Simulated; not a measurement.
S+, configuration [Ne] 3s2 3p3. Calculated with a radial shooting solver on a logarithmic mesh with Libxc functionals: scalar-relativistic Kohn-Sham, Wu-Cohen GGA, spin-polarised, spherical densities, finite nucleus; open shells are filled with parallel spins first; Fermi nuclear charge, rms radius 3.2611 fm.

Normalised radial functions P(r) = r R(r), r in bohr:

```
   r/bohr * 3d up (the largest magnitude, 0.541, reaches the edge; | marks zero)
 0.004629 *
 0.005261 *
 0.006027 *
  0.00685 *
 0.007785 *
  0.00892 *
  0.01014 *
  0.01152 *
   0.0132 *
    0.015 *
  0.01705 *
  0.01954 *
   0.0222 *
  0.02524 *
  0.02891 *
  0.03286 *
  0.03735 *
  0.04279 *
  0.04863 *
  0.05527 *
  0.06332 *
  0.07197 *
   0.0818 *
  0.09371 *
   0.1065 |*
   0.1211 |*
   0.1387 |*
   0.1576 |*
   0.1792 | *
   0.2053 | *
   0.2333 |  *
   0.2651 |   *
   0.3038 |    *
   0.3452 |      *
   0.3924 |        *
   0.4496 |          *
   0.5109 |             *
   0.5807 |                *
   0.6653 |                    *
   0.7562 |                       *
   0.8594 |                            *
   0.9846 |                                *
    1.119 |                                     *
    1.272 |                                          *
    1.457 |                                              *
    1.656 |                                                  *
    1.882 |                                                     *
    2.157 |                                                      *
    2.451 |                                                      *
    2.786 |                                                    *
    3.192 |                                                 *
    3.627 |                                             *
    4.123 |                                       *
    4.723 |                                 *
    5.368 |                           *
    6.101 |                    *
     6.99 |              *
    7.945 |         *
    9.029 |     *
    10.34 |  *
    11.76 | *
```

3d up (empty): eigenvalue -4.580 eV, 0 radial nodes, <r> = 3.18 bohr, 90 % of the charge inside 5.32 bohr.

Time and hardware: the run behind this needed 0.17 s of wall time on one thread (processor not recorded).
